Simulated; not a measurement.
The numbers below are computed, except where a source is named.
Species: Pa. Configuration: [Rn] 5f2 6d1 7s1 7p1 (not the ground configuration). Level of theory: Dirac Kohn-Sham, PBE, spin-unpolarised, spherical densities, finite nucleus; open shells fill j = l - 1/2 first; Fermi nuclear charge, rms radius 5.6995 fm (a radial shooting solver on a logarithmic mesh with Libxc functionals).

Normalised radial functions P(r) = r R(r) (large component), r in bohr:

r           6s1/2    6p1/2    5f7/2
0.001256   0.0726   0.0121   0.0000
0.001473   0.0799   0.0141   0.0000
0.001743   0.0877   0.0166   0.0000
0.002062   0.0958   0.0196   0.0000
0.002419   0.1034   0.0230   0.0000
0.002862   0.1109   0.0274   0.0000
0.003359   0.1174   0.0323   0.0000
0.003973   0.1228   0.0386   0.0000
0.004662   0.1261   0.0457   0.0000
0.005515   0.1266   0.0546   0.0000
0.006524   0.1231   0.0651   0.0000
0.007656   0.1151   0.0767   0.0000
0.009057   0.1007   0.0905   0.0001
0.01063    0.0802   0.1052   0.0001
0.01257    0.0509   0.1216   0.0002
0.01475    0.0157   0.1373   0.0004
0.01745   -0.0280   0.1525   0.0007
0.02065   -0.0759   0.1641   0.0012
0.02423   -0.1213   0.1690   0.0021
0.02866   -0.1621   0.1639   0.0037
0.03363   -0.1864   0.1457   0.0062
0.03979   -0.1875   0.1092   0.0107
0.04669   -0.1578   0.0562   0.0176
0.05523   -0.0906  -0.0163   0.0289
0.06534    0.0085  -0.0984   0.0462
0.07667    0.1171  -0.1720   0.0702
0.0907     0.2175  -0.2244   0.1053
0.1064     0.2670  -0.2299   0.1492
0.1259     0.2386  -0.1729   0.2056
0.1478     0.1244  -0.0585   0.2656
0.1748    -0.0637   0.1010   0.3271
0.2068    -0.2575   0.2509   0.3744
0.2426    -0.3670   0.3266   0.3912
0.287     -0.3321   0.2864   0.3636
0.3368    -0.1418   0.1254   0.2839
0.3984     0.1599  -0.1262   0.1423
0.4676     0.4265  -0.3576  -0.0383
0.5531     0.5483  -0.4866  -0.2551
0.6543     0.4262  -0.4254  -0.4697
0.7678     0.1012  -0.1868  -0.6425
0.9083    -0.3440   0.1817  -0.7662
1.066     -0.7223   0.5371  -0.8187
1.261     -0.9515   0.8081  -0.8092
1.48      -0.9717   0.9124  -0.7510
1.75      -0.8233   0.8602  -0.6547
2.07      -0.5879   0.6919  -0.5398
2.43      -0.3656   0.4903  -0.4283
2.874     -0.1881   0.2963  -0.3212
3.373     -0.0845   0.1596  -0.2353
3.99      -0.0301   0.0713  -0.1638
4.682     -0.0092   0.0280  -0.1115
5.539     -0.0020   0.0086  -0.0705
6.552     -0.0003   0.0021  -0.0416
7.689     0.0000   0.0004  -0.0233
9.096     0.0000   0.0001  -0.0117
10.67     0.0000   0.0000  -0.0054
12.63     0.0000   0.0000  -0.0021
14.82     0.0000   0.0000  -0.0007
17.53     0.0000   0.0000  -0.0002

6s1/2: eigenvalue -46.084 eV, 5 radial nodes at r = 0.0157, 0.0645, 0.166, 0.366, 0.799 bohr, <r> = 1.51 bohr, 90 % of the charge inside 2.15 bohr. 6p1/2: eigenvalue -29.257 eV, 4 radial nodes at r = 0.0533, 0.158, 0.368, 0.839 bohr, <r> = 1.70 bohr, 90 % of the charge inside 2.44 bohr. 5f7/2 (empty): eigenvalue -2.651 eV, 1 radial node at r = 0.453 bohr, <r> = 1.65 bohr, 90 % of the charge inside 2.76 bohr.

Timing: the calculation behind this took 0.21 s (wall time) on one thread (processor not recorded).
